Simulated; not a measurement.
Question: Coherent X-ray form factor from a spherical all-electron density. Method: Dirac Kohn-Sham, PBEsol, spin-unpolarised, spherical densities, finite nucleus; Fermi nuclear charge, rms radius of each element as measured or else 0.836 A^(1/3) + 0.57 fm; computed with a radial shooting solver on a logarithmic mesh with Libxc functionals.

sin(theta)/lambda (1/angstrom)  f0 (electrons)
0.05                                   101.737
0.1                                     98.429
0.15                                    94.029
0.2                                     89.248
0.25                                    84.419
0.3                                     79.688
0.4                                     70.898
0.5                                     63.368
0.6                                     57.144
0.8                                     47.745
1                                       41.009
1.25                                    34.718
1.5                                     29.711
2                                       21.913

The species is in the configuration that NIST lists as its ground one. Which atom or ion scatters so?

Answer: The rutherfordium ion Rf+, [Rn] 5f14 6d1 7s2. Extrapolating in s^2 from the first two rows gives f0(0) = 102.8, near the electron count 103; among species with that count, the fall with angle is slower the higher Z, and the table is that of Z = 104; from so few rows the species is fixed only to a neighbour or two.

Timing: the run behind this needed 0.31 s on one thread (processor not recorded).
